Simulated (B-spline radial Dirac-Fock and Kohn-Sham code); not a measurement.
**X-ray form factors of neptunium in several charge states**

Method: Dirac-Fock densities. Computed with a radial B-spline solver.

Configurations: Np³⁰⁺ [Kr] 4d10 4f14 5s2 5p1; Np³¹⁺ [Kr] 4d10 4f14 5s2; Np³²⁺ [Kr] 4d10 4f14 5s1. The first column is f₀ of Np³⁰⁺, the others are differences from it.

| s (Å⁻¹) | Np³⁰⁺ | Δ Np³¹⁺ | Δ Np³²⁺ |
| --- | --- | --- | --- |
| 0 | 63.000 | -1.000 | -2.000 |
| 0.1 | 62.568 | -0.963 | -1.932 |
| 0.2 | 61.303 | -0.860 | -1.739 |
| 0.3 | 59.294 | -0.706 | -1.450 |
| 0.4 | 56.673 | -0.527 | -1.107 |
| 0.5 | 53.600 | -0.346 | -0.755 |
| 0.7 | 46.744 | -0.059 | -0.173 |
| 0.9 | 39.865 | +0.071 | +0.124 |
| 1.1 | 33.683 | +0.073 | +0.165 |
| 1.4 | 26.321 | -0.003 | +0.024 |
